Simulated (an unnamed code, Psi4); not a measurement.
Here is a job for the unnamed code.
Unnamed-code input:
```yaml
crystal:
  periodic: [false, false, false]
  atoms:
    - {symbol: Al, position_ang: [1.35802016, 0.01634405, -0.02034823]}
    - {symbol: Al, position_ang: [-1.35802016, -0.01634405, 0.02034823]}
    - {symbol: F, position_ang: [-0.01434739, 1.19837546, 0.00502590]}
    - {symbol: O, position_ang: [2.07830970, 0.01884421, 1.43971609]}
    - {symbol: H, position_ang: [2.36678436, 0.01854016, 2.33571943]}
    - {symbol: O, position_ang: [2.09992097, 0.03132440, -1.47436273]}
    - {symbol: H, position_ang: [2.17978210, 0.03621964, -2.41360397]}
    - {symbol: F, position_ang: [0.01434739, -1.19837546, -0.00502590]}
    - {symbol: O, position_ang: [-2.09992097, -0.03132440, 1.47436273]}
    - {symbol: H, position_ang: [-2.17978210, -0.03621964, 2.41360397]}
    - {symbol: O, position_ang: [-2.07830970, -0.01884421, -1.43971609]}
    - {symbol: H, position_ang: [-2.36678436, -0.01854016, -2.33571943]}
basis:
  gaussian:
    orbitals: STO-3G
magnetization: {spin_polarized: false}
correlation: {method: mp2, electrons: outside_noble_gas}
accuracy: high
```

Question: Write the same job for Psi4.

Answer: This is not unique; one that fits is 
```
memory 2 GB

molecule {
0 1
  Al    1.35802016    0.01634405   -0.02034823
  Al   -1.35802016   -0.01634405    0.02034823
  F    -0.01434739    1.19837546    0.00502590
  O     2.07830970    0.01884421    1.43971609
  H     2.36678436    0.01854016    2.33571943
  O     2.09992097    0.03132440   -1.47436273
  H     2.17978210    0.03621964   -2.41360397
  F     0.01434739   -1.19837546   -0.00502590
  O    -2.09992097   -0.03132440    1.47436273
  H    -2.17978210   -0.03621964    2.41360397
  O    -2.07830970   -0.01884421   -1.43971609
  H    -2.36678436   -0.01854016   -2.33571943
}

set basis sto-3g
set freeze_core true
set mp2_type conv
set scf_type pk
set puream true
set d_convergence 1e-8

energy('mp2')
print_variables()
```

Both were run: the unnamed code gave -972.255692 Eh and Psi4 -972.255692 Eh, 0.000 mEh apart.
